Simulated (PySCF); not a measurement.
BClH4S, neutral, multiplicity 1.

```xyz
7

B      0.9419     0.1615     0.0000
H      1.5662     0.0364     1.0189
H      1.5662     0.0364    -1.0189
Cl    -0.2365     1.5552     0.0000
S     -0.1134    -1.5474     0.0000
H     -1.0039    -1.2800    -0.9735
H     -1.0039    -1.2800     0.9735
```
Charge 0, spin multiplicity 1.

Coordinates come from a PBE0-D3(BJ)/def2-TZVP optimisation.

Computed with PBE0/pcSseg-2 run with PySCF. Non-relativistic, no solvent.

Computed absolute GIAO shielding of each atom: isotropic value and principal components (ppm):
| atom | σ(iso) | σ11 | σ22 | σ33 | span |
|---|---|---|---|---|---|
| B1 | 110.7 | 92.8 | 112.3 | 127.1 | 34.4 |
| H2 | 27.8 | 23.3 | 28.5 | 31.8 | 8.5 |
| H3 | 27.8 | 23.3 | 28.5 | 31.8 | 8.5 |
| Cl4 | 927.9 | 801.6 | 910.3 | 1072.0 | 270.4 |
| S5 | 528.5 | 393.4 | 568.1 | 623.9 | 230.5 |
| H6 | 28.1 | 23.9 | 24.6 | 35.8 | 11.9 |
| H7 | 28.1 | 23.9 | 24.6 | 35.8 | 11.9 |
